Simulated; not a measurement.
CH₉GaGeOSi, SMILES `O[SiH]([GeH3])[CH2][GaH2]`. The species carries charge 0 and has multiplicity 1.

```xyz
14

O    -0.146   -0.623    1.430
Si   -0.401    0.676    0.356
Ge    1.706    1.632   -0.219
C    -1.238   -0.297   -0.956
Ga   -0.920   -2.090   -0.070
H     0.434   -0.591    2.192
H    -1.229    1.688    1.070
H     2.541    1.928    1.043
H     2.517    0.674   -1.108
H     1.514    2.956   -0.978
H    -2.299   -0.066   -1.058
H    -0.754   -0.232   -1.931
H    -2.105   -2.777    0.696
H     0.381   -2.878   -0.467
```

Q: What are the harmonic wavenumbers in cm⁻¹ at PBE0-D4/def2-TZVP (finite differences of forces, unscaled)? (Best estimate.)

A: the program gave: 20, 74, 117, 156, 185, 198, 295, 378, 396, 408, 442, 458, 556, 615, 658, 730, 742, 758, 786, 803, 823, 872, 882, 892, 910, 940, 1395, 1951, 1962, 2127, 2145, 2150, 2196, 3098, 3162, 3912.

Q: Is this a minimum?

A: Yes, all 36 modes are real.

Q: Give the ideal-gas thermochemistry at 298.15 K and 1 bar (rigid rotor, harmonic oscillator; point group C1, symmetry number 1).

A: Zero-point energy 228.5 kJ/mol; H(298) − E = 257.6 kJ/mol; entropy 426.8 J/(mol·K), of which translation 175.4, rotation 124.9, vibration 126.5; G(298) − E = 130.4 kJ/mol. Modes under 100 cm⁻¹ are hindered rotations or soft bends, so the harmonic entropy is rough.

Q: And at 400, 500, 600, 800 and 1000 K?

A: 
| T (K) | H − E (kJ/mol) | S (J/mol/K) | G − E (kJ/mol) |
| --- | --- | --- | --- |
| 400 | 275.5 | 478.2 | 84.2 |
| 500 | 295.7 | 523.1 | 34.1 |
| 600 | 317.7 | 563.3 | -20.2 |
| 800 | 366.2 | 632.8 | -140.0 |
| 1000 | 418.9 | 691.5 | -272.6 |

Wall times of runs on this molecule (14 atoms): PBE0-D4/def2-TZVP relaxation, 50 s; PBE0-D4/def2-TZVP vibrational analysis, 2.7 min. They ran on one NVIDIA H100 GPU, with 2 threads of AMD EPYC 7R13. The hosts and some GPUs were shared, and the program was a development build.
